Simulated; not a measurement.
Reactions of CH4OTe, SMILES `OC[TeH]`.

Gas-phase electronic energies from the program, PBE0-D4/def2-TZVP geometries. CBS: MP2 limit from def2 TZ/QZ plus the TZ coupled-cluster correction, frozen cores. This one scheme is used for every species. Functionals use def2-TZVPP. def2 core potentials past Kr. For As, Te outer-core shells are correlated without core-valence functions, which leaves a few kJ/mol of doubt a bond. Scalar relativity is left out up to krypton. Each species was taken in one conformer, which may not be the lowest.

```json
{"reaction": "`OC[TeH]` + HCl → `ClC[TeH]` + H₂O", "HF/CBS(def2) (eV)": "-0.10", "ωB97M-V (eV)": "-0.14", "CCSD(T)/CBS(def2) (eV)": "-0.20"}
{"reaction": "`OC[TeH]` + `[SiH3][CH2][AlH][S][SiH3]` → `[SiH3][CH2][AlH][TeH]` + `OCS[SiH3]`", "HF/CBS(def2) (eV)": "0.03", "ωB97M-V (eV)": "0.10", "CCSD(T)/CBS(def2) (eV)": "0.12"}
{"reaction": "`OC[TeH]` + `N[AsH2]` → `N[AsH][TeH]` + CH₃OH", "HF/CBS(def2) (eV)": "-1.07", "ωB97M-V (eV)": "-1.00", "CCSD(T)/CBS(def2) (eV)": "-1.00"}
{"reaction": "`OC[TeH]` + `FC1CO1` → `FC1([TeH])CO1` + CH₃OH", "HF/CBS(def2) (eV)": "0.23", "ωB97M-V (eV)": "0.16", "CCSD(T)/CBS(def2) (eV)": "0.17"}
{"reaction": "`OC[TeH]` + `C=C(S)Cl` → `OC/C=C(/S)Cl` + H₂Te", "HF/CBS(def2) (eV)": "-0.12", "ωB97M-V (eV)": "-0.08", "CCSD(T)/CBS(def2) (eV)": "-0.01"}
{"reaction": "`OC[TeH]` + `N[SiH2]F` → `OCN[SiH2]F` + H₂Te", "HF/CBS(def2) (eV)": "-0.05", "ωB97M-V (eV)": "0.03", "CCSD(T)/CBS(def2) (eV)": "0.12"}
{"reaction": "`OC[TeH]` + H₂S → `SC[TeH]` + H₂O", "HF/CBS(def2) (eV)": "-0.26", "ωB97M-V (eV)": "-0.34", "CCSD(T)/CBS(def2) (eV)": "-0.43"}
{"reaction": "`OC[TeH]` + `BSC` → `CSB[TeH]` + CH₃OH", "HF/CBS(def2) (eV)": "-0.92", "ωB97M-V (eV)": "-0.89", "CCSD(T)/CBS(def2) (eV)": "-0.93"}
{"reaction": "`OC[TeH]` + `C[SiH]1[O][AlH]1` → `C[SiH]1[O][Al]1[TeH]` + CH₃OH", "HF/CBS(def2) (eV)": "-1.70", "ωB97M-V (eV)": "-1.56", "CCSD(T)/CBS(def2) (eV)": "-1.61"}
```

Largest T1 diagnostic: 0.015, for `C[SiH]1[O][AlH]1`.

Wall times of runs on species here (2 to 14 atoms): PBE0-D4/def2-TZVPP single point (23 runs), 0.2 to 7.5 s each; B97M-V/def2-TZVPP single point (20 runs), 0.55 to 18 s each; wB97M-V/def2-TZVPP single point (23 runs), 0.55 to 24 s each; PBE0-D4/def2-TZVP relaxation (23 runs), 0.6 to 68 s each; CCSD(T)/def2-TZVPP single point (23 runs), 0.25 s to 20 min each; PBE0-D4/def2-TZVP vibrational analysis (20 runs), 0.8 s to 5.4 min each. They ran on 2 to 4 threads of various Arm Neoverse and Intel Xeon processors (where recorded). Some hosts were shared with other jobs. The program was a development build.
